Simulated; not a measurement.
A set of 12 reactions (redistribution), with CCSD(T)/CBS values in kJ/mol:

```csv
reaction,ΔE
`C[O][Sc]([CH3])[O][SiH3]` + `COB(F)Cl` → `[CH3][Sc]([Cl])[O][SiH3]` + `COB(F)OC`,-84.6
`C[O][AlH][CH2]F` + `[SeH][SnH3]` → `C[O][AlH][SeH]` + `F[CH2][SnH3]`,-32.4
`C=N[SiH2][GeH3]` + `BC(F)Cl` → `B[CH](F)[GeH3]` + `C=N[SiH2]Cl`,-134.9
`NB(S)O[SiH3]` + `C[SiH](N)N` → `CB(N)O[SiH3]` + `N[SiH](N)S`,-19.0
`C[CH2][AlH][SeH]` + `[AlH2][SiH3]` → `[AlH2][AlH][SeH]` + `CC[SiH3]`,-2.9
`B[SiH](N)P` + `F[CH2][SnH2][F]` → `N[SiH](F)P` + `[BH2][SnH2][CH2]F`,-101.8
`[Cl][GeH2][I]` + `C=C[SiH](F)Br` → `[F][GeH2][I]` + `C=C[SiH](Cl)Br`,57.7
`[O]=[W](=[O])([OH])[OH]` + `CC(C)[O][Ge][Cl]` → `[O]=[W](=[O])([OH])[Cl]` + `CC(C)[O][Ge][OH]`,10.4
`C[SiH](O)C(N)=O` + `NN[SiH3]` → `C[SiH](N)O` + `NC(=O)N[SiH3]`,-269.0
`[NH2][SnH]([OH])[F]` + `BC[SiH3]` → `[BH2][SnH]([OH])[F]` + `NC[SiH3]`,133.9
`C=C[O][AlH][SnH3]` + `OCBCl` → `ClB[CH2][SnH3]` + `C=C[O][AlH][OH]`,-209.7
`[F][Nb]([F])(=[S])[Cl]` + `[F][Mg][O][SiH3]` → `[F][Nb]([F])([F])=[S]` + `[SiH3][O][Mg][Cl]`,-23.0
```

Gas-phase electronic energies from the program, PBE0-D4/def2-TZVP geometries. CCSD(T)/CBS adds triple-zeta CCSD(T) − MP2 to the extrapolated MP2 energy (def2 sets, frozen cores). This one scheme is used for every species. Functionals use def2-TZVPP. B3LYP here is the variant with VWN-RPA as its local correlation; programs differ in this. def2 core potentials past Kr. For Br, Ge, I, Mg, Nb, Sc, Se, Sn, W outer-core shells are correlated without core-valence functions, which leaves a few kJ/mol of doubt a bond. Scalar relativity is left out up to krypton. One conformer a species, not always the lowest. Close contacts that the SMILES don't draw, and that count in the energies: Cl···B 2.15 Å in `BC(F)Cl`.

(1) Give the mean, mean absolute and largest difference (level minus CCSD(T)/CBS, kJ/mol) for: r2SCAN-D4, B3LYP-D4, ωB97M-V, PBE, r2SCAN, PBE0, B3LYP, HF/def2-TZVPP, SCS-MP2/def2-TZVPP, CCSD/def2-TZVPP, CCSD(T)/def2-TZVPP, HF/def2-QZVPP, MP2/CBS(def2), CCSD/CBS(def2). (An estimate is asked.)

The largest T1 diagnostic in the set is 0.023, for `[F][Nb]([F])([F])=[S]` (customary mark 0.02).

CCSD(T)/CBS is a level of theory with its own doubt, and the functionals carry their triple-zeta basis error, so these figures describe this set and don't rank the functionals.

## Answers

(1) The program gave:
```json
{"level": "r2SCAN-D4", "mean": "3.0", "mean absolute": "6.0", "largest": "22.4"}
{"level": "B3LYP-D4", "mean": "3.3", "mean absolute": "6.0", "largest": "12.6"}
{"level": "ωB97M-V", "mean": "1.1", "mean absolute": "4.4", "largest": "-12.1"}
{"level": "PBE", "mean": "9.4", "mean absolute": "13.2", "largest": "38.2"}
{"level": "r2SCAN", "mean": "2.9", "mean absolute": "5.8", "largest": "22.0"}
{"level": "PBE0", "mean": "4.5", "mean absolute": "8.4", "largest": "24.9"}
{"level": "B3LYP", "mean": "2.8", "mean absolute": "6.1", "largest": "15.5"}
{"level": "HF/def2-TZVPP", "mean": "-10.5", "mean absolute": "16.5", "largest": "-53.1"}
{"level": "SCS-MP2/def2-TZVPP", "mean": "-3.4", "mean absolute": "4.7", "largest": "-12.5"}
{"level": "CCSD/def2-TZVPP", "mean": "-3.2", "mean absolute": "4.0", "largest": "-15.6"}
{"level": "CCSD(T)/def2-TZVPP", "mean": "-1.1", "mean absolute": "2.1", "largest": "-5.4"}
{"level": "HF/def2-QZVPP", "mean": "-10.4", "mean absolute": "16.0", "largest": "-51.6"}
{"level": "MP2/CBS(def2)", "mean": "-1.5", "mean absolute": "6.6", "largest": "-16.9"}
{"level": "CCSD/CBS(def2)", "mean": "-2.1", "mean absolute": "3.3", "largest": "-11.0"}
```

Wall times of runs on species here (5 to 15 atoms): PBE0-D4/def2-TZVPP single point (48 runs), 1.2 to 9.6 s each on 2 to 4 threads, plus one NVIDIA H100 GPU for 6 of the runs; r2SCAN-D4/def2-TZVPP single point (48 runs), 1.9 to 11 s each on 2 to 4 threads, plus one NVIDIA H100 GPU for 6 of the runs; B97M-V/def2-TZVPP single point (36 runs), 3 to 20 s each on 2 to 4 threads, plus one NVIDIA H100 GPU for 2 of the runs; wB97M-V/def2-TZVPP single point (48 runs), 4.6 to 26 s each on 2 to 4 threads, plus one NVIDIA H100 GPU for 6 of the runs; PBE0-D4/def2-TZVP relaxation (48 runs), 5.5 s to 2.6 min each on 2 to 4 threads, plus one NVIDIA H100 GPU for 8 of the runs; PBE0-D4/def2-TZVP vibrational analysis (36 runs), 37 s to 3.6 min each on 2 to 4 threads, plus one NVIDIA H100 GPU for 4 of the runs. They ran on various AMD EPYC, Arm Neoverse and Intel Xeon processors (where recorded). Some hosts and some GPUs were shared with other jobs. The program was a development build.
